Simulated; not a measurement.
Reaction (ligand exchange at the Si–C bond): `C[Si](N)(O)[SiH3]` + NH₃ → `N[Si](N)(O)[SiH3]` + CH₄

Gas-phase electronic energies from the program, PBE0-D4/def2-TZVP geometries. CBS: MP2 limit from def2 TZ/QZ plus the TZ coupled-cluster correction, frozen cores. This one scheme is used for every species. DFT in def2-TZVPP. B3LYP here is the variant with VWN-RPA as its local correlation; programs differ in this. One conformer a species, not always the lowest.

(1) Is it downhill or uphill in electronic energy at CCSD(T)/CBS, and by how much? (Estimate.)

(2) What do these levels give: PBE0-D4, B3LYP-D4, HF/def2-TZVPP, HF/CBS(def2), MP2/CBS(def2), CCSD/CBS(def2)? (Best estimate.)

Largest T1 diagnostic among the species: 0.012.

Answers

(1) The program gave: Downhill: ΔE = -71.4 kJ/mol.

(2) Computed: PBE0-D4 -68.2, B3LYP-D4 -74.0, HF/def2-TZVPP -81.2, HF/CBS(def2) -81.5, MP2/CBS(def2) -73.1, CCSD/CBS(def2) -72.3 kJ/mol.

In def2-TZVPP, CCSD(T) changes the Hartree–Fock value by +9.5 kJ/mol (the triples alone add +1.0 kJ/mol) and MP2 changes it by +7.8 kJ/mol.

Wall times of runs on species here: PBE0-D4/def2-TZVP relaxation (4 runs), 0.85 to 22 s each. They ran on 2 threads of AMD EPYC 7R13 (where recorded), plus one NVIDIA H100 GPU for 2 of the runs. Some shared hosts and GPUs; development build.
